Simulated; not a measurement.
Reactions of C$_{4}$H$_{7}$F, SMILES `CC=C(C)F`.

Isolated molecules relaxed with PBE0-D4/def2-TZVP; ΔE leaves out vibrations. CCSD(T)/CBS adds triple-zeta CCSD(T) − MP2 to the extrapolated MP2 energy (def2 sets, frozen cores). This one scheme is used for every species. Double bonds are as drawn, so ΔE can hold a change between cis and trans. Functionals use def2-TZVPP. Elements past krypton have def2 core potentials. For Mg, Se, Sn outer-core shells are correlated without core-valence functions, which leaves a few kJ/mol of doubt a bond. Scalar relativity is left out up to krypton. One conformer a species, not always the lowest.

| reaction | MP2/CBS(def2) (kcal/mol) | PBE0-D4 (kcal/mol) |
| --- | --- | --- |
| `C/C=C(/C)F` + `[OH][Mg][Cl]` → `C[O][Mg][Cl]` + `C/C=C\F` | 21.4 | 19.4 |
| `C/C=C(/C)F` + NH₃ → `C/C=C(\N)F` + CH₄ | 3.4 | 1.2 |
| `C/C=C(/C)F` + `[SH][Sn][SH]` → `C[S][Sn][SH]` + `C/C=C\F` | 7.8 | 8.8 |
| `C/C=C(/C)F` + `BC` → `BC/C=C(/C)F` + CH₄ | -4.4 | -3.9 |
| `C/C=C(/C)F` + `[SiH3][SeH]` → `C[Se][SiH3]` + `C=C(C)F` | 2.8 | 3.8 |
| `C/C=C(/C)F` + `[NH2][SnH2][OH]` → `[CH3][SnH]([NH2])[OH]` + `C=C(C)F` | -9.8 | -6.6 |

Problem. Give the CCSD(T)/CBS values in the same order. (Best estimate.)

Solution. Computed: 19.7, 3.7, 8.2, -2.1, 3.3, -8.9 kcal/mol.

Largest T1 diagnostic: 0.016, for `[SH][Sn][SH]`.

Wall-clock times of runs on species here (4 to 14 atoms): PBE0-D4/def2-TZVPP single point (16 runs), 0.25 to 7 s each; PBE0-D4/def2-TZVP vibrational analysis (11 runs), 1.7 s to 4 min each. They ran on 2 to 4 threads of various AMD EPYC, Arm Neoverse and Intel Xeon processors (where recorded). Some hosts were shared, and the program was a development build.
